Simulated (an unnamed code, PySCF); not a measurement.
In(H)(OH)2(SH2) (H5InO2S), SMILES S.[OH][InH][OH] (of its parts, which are bonded in the computed structure), neutral, multiplicity 1.

Coordinates come from a B3LYP-D3(BJ)/def2-SVP optimisation. The structure was generated by enumeration; whether it is a known compound was not checked. The def2 effective core potentials stand for the cores of In; spin–orbit coupling is left out. The values are those of a single conformer.

Vertical ionisation energy (IE) and electron affinity (EA) in eV. Rows of orbital energies are one-electron estimates. Where ΔSCF, EOM or ADC give a negative EA the extra electron is unbound and the value depends on the basis.

| level | IE | EA |
|---|---|---|
| −ε(HOMO), −ε(LUMO), r2SCAN/def2-TZVP (PySCF) | 6.65 | 1.28 |
| −ε(HOMO), −ε(LUMO), PBE/def2-TZVP (PySCF) | 6.32 | 1.61 |
| ΔSCF, PBE0/def2-SVPD (unnamed code), final states of multiplicity 2 and 2 | 9.82 | -0.42 |
| ΔSCF, PBE/def2-SVPD (unnamed code), final states of multiplicity 2 and 2 | 9.31 | -0.23 |

**Question.** What vertical singlet–triplet gap does ΔSCF give with PBE0/def2-SVPD (unnamed code) and with PBE/def2-SVPD (unnamed code)? (Estimate from the structure and the level; the computed values follow.)

**Answer.** 5.44 and 4.82 eV (triplet above singlet where positive).
